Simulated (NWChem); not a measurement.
```csv
,SMILES,formula,geometry optimised at
A,[F][Pb][Cl],"PbClF, singlet",PBE0/def2-SVP
B,[Bi]([F])([F])[F],BiF3,PBE-D3(BJ)/def2-SVP
C,[Si]=[SiH2],"Si2H2, singlet",PBE-D3(BJ)/def2-SVP
D,F[Si]I,"SiIF, singlet",PBE0/def2-SVP
```

Problem. Rank by vertical ionisation energy (ΔSCF), lowest first, as NWChem gives it at B3LYP/def2-SVPD; def2 core potentials past Kr.

Solution. C (7.88 eV), D (9.75 eV), A (10.79 eV), B (13.34 eV)
